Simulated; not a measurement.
Ionisation ladder of radium, from Ra66+ to Ra87+. Each ion is in the ground configuration listed by NIST, and IE = E(next ion) - E(this ion), with E = 0 for the bare nucleus. All-electron calculation, scalar-relativistic Kohn-Sham, PBE, spin-unpolarised, spherical densities, point nucleus. Program: a radial shooting solver on a logarithmic mesh with Libxc functionals.

species  configuration  E (hartree)  IE, Delta-SCF (eV)  <r> HOMO (bohr)  IE, NIST (eV)    kind  error (eV)
Ra66+         [Ar] 3d4  -20359.3158              7634.7            0.136           7720  theory       -85.3
Ra67+         [Ar] 3d3  -20078.7473              7806.6            0.135           7890  theory       -83.4
Ra68+         [Ar] 3d2  -19791.8603              7979.8            0.135           8080  theory      -100.2
Ra69+         [Ar] 3d1  -19498.6078              8154.2            0.134           8250  theory       -95.8
Ra70+             [Ar]  -19198.9447              8964.9            0.149           8730  theory      +234.9
Ra71+     [Ne] 3s2 3p5  -18869.4924              9121.5            0.149           8880  theory      +241.5
Ra72+     [Ne] 3s2 3p4  -18534.2830              9278.6            0.148           9040  theory      +238.6
Ra73+     [Ne] 3s2 3p3  -18193.3025              9435.8            0.148           9200  theory      +235.8
Ra74+     [Ne] 3s2 3p2  -17846.5430              9593.0            0.147          10190  theory      -597.0
Ra75+     [Ne] 3s2 3p1  -17494.0053              9749.9            0.146          10360  theory      -610.1
Ra76+         [Ne] 3s2  -17135.7034             10771.1            0.146          10720  theory       +51.1
Ra77+         [Ne] 3s1  -16739.8743             10926.4            0.145          10890  theory       +36.4
Ra78+             [Ne]  -16338.3357               23772           0.0554          22900  theory      +872.3
Ra79+     [He] 2s2 2p5  -15464.7209               24200           0.0551          23300  theory      +900.0
Ra80+     [He] 2s2 2p4  -14575.3891               24629           0.0548          23750  theory      +879.3
Ra81+     [He] 2s2 2p3  -13670.2780               25060           0.0545          24160  theory      +899.9
Ra82+     [He] 2s2 2p2  -12749.3445               25491           0.0542          27830  theory     -2339.2
Ra83+     [He] 2s2 2p1  -11812.5740               25921           0.0540          28370  theory     -2449.0
Ra84+         [He] 2s2  -10859.9953               29185           0.0590          29050  theory      +134.8
Ra85+         [He] 2s1   -9787.4753               29561           0.0588        29479.8  theory       +81.0
Ra86+             [He]   -8701.1344              117633           0.0145       116853.5  theory      +779.4
Ra87+              1s1   -4378.2046              119137           0.0144         118930  theory      +207.5

Reference values: NIST Atomic Spectra Database (exp. = measured, semi-emp. = semi-empirical, theory = theoretical value adopted there). Errors are taken from the NIST values before rounding. The ionisation energy per charge of the ion left behind rises most, in proportion, at Ra86+ ([He]), from 343.73 to 1352.1 eV. Spin polarisation and multiplet splitting are left out, so open shells lie too high by an amount that depends on their filling. Spin-orbit splitting is averaged out at the scalar-relativistic level. Nuclear size, the Breit interaction and QED, all absent here, shift the 1s and 2s values of heavy ions.

Beside tabulated values, note that spin-unpolarised runs miss the spin-polarisation part of the exchange energy of open shells, and scalar-relativistic runs lack spin-orbit coupling.

Timing: 22 timed runs behind this needed 0.03 to 0.08 s of wall time each (median 0.07 s), on one thread (processor not recorded).
